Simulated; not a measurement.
A geometry relaxed with PBE0-D3(BJ)/def2-TZVP, charge 0, multiplicity 3:

```xyz
3

F     -1.4519    -0.3722     0.0000
Si    -0.1963     0.6220     0.0000
Cl     1.6482    -0.2498     0.0000
```

**Question.** Write the SMILES and the bond lengths and angles.

**Answer.** `F[Si]Cl`
Bonded distances (Å): F1–Si2 1.601, Si2–Cl3 2.040. Bond angles (°): F1–Si2–Cl3 116.3.
